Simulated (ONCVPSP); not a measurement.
Pseudopotential generation for tellurium (Te): ONCV, PBE, scalar-relativistic.

tellurium (Te), optimised norm-conserving Vanderbilt (ONCV), made with ONCVPSP 4.0.1 (PBE, scalar-relativistic). Core [Kr] 4d10, reference 5s2 5p4. Waves: 5s: rc 1.55 bohr, ncon 4, nbas 8, qcut 3.9 1/bohr, local; 5p: rc 2.00 bohr, ncon 4, nbas 7, qcut 3.7 1/bohr, 2 projectors, debl 3.5 Ha; d scattering state at 0.15 Ha: rc 1.55 bohr, ncon 4, nbas 7, qcut 6 1/bohr, 2 projectors, debl 0.8 Ha. Local part: the s channel. Core correction: Teter function, fcfact 4, rcfact 1.8.

All-electron outer shells of the reference configuration (PBE, scalar-relativistic, ld1.x):

| shell | level (eV) | outermost node (bohr) | outermost maximum (bohr) |
| --- | --- | --- | --- |
| 4p | -114.41 | 0.38 | 0.74 |
| 4d | -41.65 | 0.36 | 0.81 |
| 5s | -15.11 | 0.91 | 1.80 |
| 5p | -5.95 | 1.00 | 2.17 |

Problem. Does the generator finish with these settings?

Solution. No. ONCVPSP 4.0.1 stopped with "ERROR pspot: first pseudo wave function has node, program will stop": the optimised pseudo-wave of the first projector has a node, so the radial equation cannot be inverted for a potential. It happened in the d channel.

The ONCVPSP run behind this lasted 1.2 s of wall time on one thread (processor not recorded).
